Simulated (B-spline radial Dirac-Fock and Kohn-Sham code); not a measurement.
These are calculated numbers from an atomic code on a B-spline grid; the model is Dirac-Fock (average of configuration) total-energy differences with a finite nucleus, the Breit interaction including its frequency dependence, and self-energy and vacuum-polarisation corrections. Free neutral atoms.

**Question.** Order these X-ray lines by photon energy, lowest first.
A. Cf Lγ6
B. Rh Kβ2''
C. Mo Kα2
D. Tc Kα2
E. Pa Lβ15
F. Rn Lγ1

**Answer.** E (15978.8 eV), F (16765.1 eV), C (17372.9 eV), D (18249.0 eV), B (23165.8 eV), A (24966.6 eV).
